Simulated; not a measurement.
Program: an electronic-structure code.

Input file:

```yaml
crystal:
  periodic: [false, false, false]
  atoms:
    - { symbol: "N", position_ang: [-0.933838, -2.24742, 0.916969] }
    - { symbol: Si, position_ang: [-0.183065, -0.668127, 1.098217] }
    - { symbol: C, position_ang: [1.411909, -0.310722, 0.063812] }
    - { symbol: "N", position_ang: [0.967696, 0.277751, -1.185897] }
    - { symbol: C, position_ang: [0.207936, 1.507917, -1.065981] }
    - { symbol: Si, position_ang: [-1.341119, 1.050863, 0.004677] }
    - { symbol: H, position_ang: [-1.588579, -2.447577, 0.164448] }
    - { symbol: H, position_ang: [-0.705946, -3.035906, 1.518438] }
    - { symbol: H, position_ang: [0.117851, -0.481866, 2.579853] }
    - { symbol: H, position_ang: [1.948785, -1.258512, -0.128241] }
    - { symbol: H, position_ang: [2.089023, 0.349999, 0.670436] }
    - { symbol: H, position_ang: [1.653227, 0.264823, -1.947177] }
    - { symbol: H, position_ang: [-0.105604, 1.860103, -2.065519] }
    - { symbol: H, position_ang: [0.759979, 2.346731, -0.566728] }
    - { symbol: H, position_ang: [-2.479854, 0.570961, -0.878508] }
    - { symbol: H, position_ang: [-1.841302, 2.198282, 0.8654] }
basis:
  gaussian: { orbitals: "6-31G" }
hamiltonian:
  xc: lda
neb:
  order_check: false
  images: 0
  f_tol: 0.05
  max_iterations: 8
  initial_path: linear
  final_atoms:
    - { symbol: "N", position_ang: [-0.58041596, -1.7316244, 0.64495408] }
    - { symbol: Si, position_ang: [0.0538265, -0.28747553, 1.92383704] }
    - { symbol: C, position_ang: [1.47546277, -0.00421848, 0.51359369] }
    - { symbol: "N", position_ang: [0.82696533, -0.14876487, -0.80228196] }
    - { symbol: C, position_ang: [-0.08694352, 0.96507297, -1.1136252] }
    - { symbol: Si, position_ang: [-1.24045538, 1.16314583, 0.45053153] }
    - { symbol: H, position_ang: [-0.06861759, -1.3056413, -0.27425037] }
    - { symbol: H, position_ang: [-1.60601873, -1.75853684, 0.56305821] }
    - { symbol: H, position_ang: [-0.22239616, -2.65475294, 0.92593744] }
    - { symbol: H, position_ang: [2.25674607, -0.78242389, 0.61733435] }
    - { symbol: H, position_ang: [1.9557734, 0.98864722, 0.65252608] }
    - { symbol: H, position_ang: [1.47942142, -0.35868924, -1.57270178] }
    - { symbol: H, position_ang: [-0.66016001, 0.74295383, -2.0310943] }
    - { symbol: H, position_ang: [0.4678048, 1.91786119, -1.2638665] }
    - { symbol: H, position_ang: [-2.61566331, 0.58936935, 0.08615518] }
    - { symbol: H, position_ang: [-1.45823063, 2.64237711, 0.72409151] }
```

Command:

```bash
$ dft run input.yaml --threads 2 --pin off --max-ram 3072MiB --backend cpu --events-out ev --progress --plain --runs-dir out
```

Task: What does the program answer?

Result: The input was rejected before any iteration.

```
Error: invalid value for `neb.images`: must be ≥ 1; got 0
```

Cost: the LDA/6-31G path search behind this (16 atoms in its input) lasted 0.02 s of wall time on 2 threads of Intel Xeon Platinum 8488C (Sapphire Rapids). The host was shared, and the program was a development build.
